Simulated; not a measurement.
Problem. Coulomb parameter of the 6d shell of the lawrencium ion Lr+ in the model configuration [Rn] 5f14 6d1 7s1, as a second difference U = [E(n + 0.5) + E(n - 0.5) - 2 E(n)] / (0.5)^2 with all orbitals relaxed. "Bare": the charge of the atom changes with n. "Screened": the 7s shell takes up the change at fixed total charge, which measures U(6d,6d) + U(7s,7s) - 2 U(6d,7s). Method: scalar-relativistic Kohn-Sham, PBE, spin-unpolarised, spherical densities, point nucleus; computed with a radial shooting solver on a logarithmic mesh with Libxc functionals. Estimate both.

Solution. U(bare) = 7.266 eV, U(screened by 7s) = 0.148 eV, against the Slater integral F0(6d,6d) = 9.011 eV with frozen orbitals.

Time and hardware: 5 timed runs behind this needed 0.22 to 0.23 s of wall time each (median 0.23 s), on one thread (processor not recorded).
